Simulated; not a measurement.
# Molecular dynamics of Ir₁₂F

Input:

```yaml
crystal:
  lattice:
    - [5.43058, 0.0, 0.0]
    - [2.71529, 4.70302, 0.0]
    - [0.0, 0.0, 15.43405]
  atoms:
    - { symbol: Ir, position: [0.1666667, 0.1666667, 0.0647918] }
    - { symbol: Ir, position: [0.6666667, 0.1666667, 0.0647918] }
    - { symbol: Ir, position: [0.1666667, 0.6666667, 0.0647918] }
    - { symbol: Ir, position: [0.6666667, 0.6666667, 0.0647918] }
    - { symbol: Ir, position: [-0.17071824, 0.3372953, 0.20572781] }
    - { symbol: Ir, position: [0.32853854, 0.33729815, 0.20568133] }
    - { symbol: Ir, position: [-0.17009593, 0.83530428, 0.20523271] }
    - { symbol: Ir, position: [0.32753657, 0.83890019, 0.2095916] }
    - { symbol: Ir, position: [-0.00533709, 0.00135507, 0.34799815] }
    - { symbol: Ir, position: [0.49526369, 0.00012671, 0.34754355] }
    - { symbol: Ir, position: [-0.00310661, 0.49960688, 0.346849] }
    - { symbol: Ir, position: [0.49101828, 0.51108377, 0.34639318] }
    - { symbol: F, position: [0.75501582, 1.05911813, 0.46161869] }
basis:
  ecutwfc: 420.0
kpoints:
  mp_grid: { grid: [2, 2, 1] }
hamiltonian:
  xc: pbe
  dispersion: d3bj
scf:
  occupations: { method: fermi_dirac, width: 0.05 }
  lower_state_search: "off"
md:
  timestep: 3.0
  n_steps: 300
  ensemble: nvt_langevin
  temperature: 300.0
  initial_velocities: maxwell_boltzmann
  seed: 680342
  friction: 0.01
  constraints: [{ sites: [0, 1, 2, 3] }]
```

Run as:

```bash
$ dft run input.yaml --threads 2 --pin off --max-ram 5120MiB --backend cpu --events-out ev --progress --plain --runs-dir out
```

It starts from a relaxed structure.

Output, in part (step lines):

```
md step     0: t =     0.00 fs  T =   300.0 K  F+E_penalty+E_count = -144033.05506107 eV  E_kin = 0.349002 eV  (14 SCF iters)
[... lines left out ...]
```

The steps, from the saved trajectory:

```
time (fs)  T (K)  potential energy less start (eV)
        0    300                             0.000
       30    123                             0.133
       60    188                             0.132
       90    199                             0.167
      120    304                             0.134
      150    224                             0.117
      180    246                             0.097
      210    181                             0.114
      240    294                             0.078
      270    261                             0.168
      300    161                             0.257
      330    279                             0.210
      360    309                             0.220
      390    290                             0.217
      420    395                             0.144
      450    310                             0.155
      480    304                             0.154
      510    298                             0.213
      540    291                             0.258
      570    247                             0.286
      600    258                             0.304
      630    348                             0.152
      660    348                             0.124
      690    264                             0.215
      720    227                             0.256
      750    362                             0.211
      780    336                             0.225
      810    345                             0.138
      840    349                             0.050
      870    300                             0.149
      900    237                             0.305
```

The run went to its last step. A run of 0.9 ps of so small a system gives no equilibrium averages. Limits of this set-up: coarse k mesh, thin slab, slab without dipole correction, odd electron count without spin, a typed lattice constant that wasn't relaxed here.

Mean squared displacements from the first frame to the last: Ir 0.01 Å², F 2.99 Å².

Last frame:

```xyz
13
Lattice="5.4306 0.0000 0.0000 2.7153 4.7030 0.0000 0.0000 0.0000 15.4340" Properties=species:S:1:pos:R:3
Ir 1.358 0.784 1.000
Ir 4.073 0.784 1.000
Ir 2.715 3.135 1.000
Ir 5.431 3.135 1.000
Ir -0.096 1.583 3.165
Ir 2.636 1.609 3.150
Ir 1.286 3.904 3.178
Ir 4.049 4.011 3.133
Ir 0.094 -0.005 5.301
Ir 2.746 -0.058 5.317
Ir 1.327 2.320 5.315
Ir 4.037 2.253 5.318
F 5.418 4.239 7.240
```

Run time: 18 min on 2 threads of Intel(R) Xeon(R) Platinum 8488C (Sapphire Rapids), with other jobs on the host, peak memory 1 GiB.
